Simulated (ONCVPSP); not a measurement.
Cutoff test, Pu (Z = 94), ONCV

- Element: plutonium (Pu)
- Generator: ONCVPSP 4.0.1
- Type: optimised norm-conserving Vanderbilt (ONCV)
- Functional: PBE
- Relativity: scalar-relativistic
- Frozen core: [Xe] 4f14 5d10
- Valence charge: 16
- Reference configuration: 5f6 6s2 6p6 6d0.5 7s1.5
- Partial waves: 6s+7s: rc 2.75 bohr, ncon 3, nbas 6, qcut 4.4 1/bohr, 2 projectors; 6p: rc 2.90 bohr, ncon 4, nbas 8, qcut 4.8 1/bohr, 3 projectors, debl 2.1 Ha; 6d: rc 4.00 bohr, ncon 3, nbas 8, qcut 4.4 1/bohr, 2 projectors, debl 1.2 Ha; 5f: rc 1.60 bohr, ncon 4, nbas 8, qcut 12.4 1/bohr, 3 projectors, debl 2.5 Ha
- Local potential: polynomial inside 1.10 bohr (lpopt 5, dvloc0 0 Ha)
- Core correction: Teter function, fcfact 4.25, rcfact 1.55

Problem. For each optimised wave give the share of its norm inside rc, the residual kinetic energy above qcut (Ha) and the cutoffs (Ha) for errors of 10, 1, 0.1 and 0.01 mHa per electron.

Solution.

```tsv
wave	norm inside rc	residual KE	10 mHa	1 mHa	0.1 mHa	0.01 mHa
6s	0.991	1.1e-06	2.5	3.7	6.3	8.1
7s	0.149	2.9e-06	2.1	4.2	7.2	9.0
6p	0.951	5.3e-08	4.0	5.3	6.3	7.2
p projector 2	0.289	2.2e-05	4.0	5.1	9.4	16.1
p projector 3	0.132	1.5e-04	5.9	8.8	13.0	32.9
6d	0.632	4.4e-10	3.2	4.6	5.8	6.8
d projector 2	0.242	1.3e-08	4.2	5.5	6.6	7.7
5f	0.691	2.6e-06	42.7	51.8	59.5	66.5
f projector 2	0.087	4.2e-08	41.1	51.1	59.4	66.0
f projector 3	0.104	2.8e-07	44.9	55.1	63.2	69.4
```

The occupied waves need 52 Ha and 60 Ha for 1 and 0.1 mHa. Note: ghosts flagged at negative energy: s at -205.0 eV; GHOST(+) flagged for p at 13.3 eV, d at 89.1 eV. A true bound ghost makes a file unfit for plane-wave use. 1 of 4 tests not solved or not reliable.

Cost: the ONCVPSP run behind this took 8.1 s (wall time) on one thread (processor not recorded).
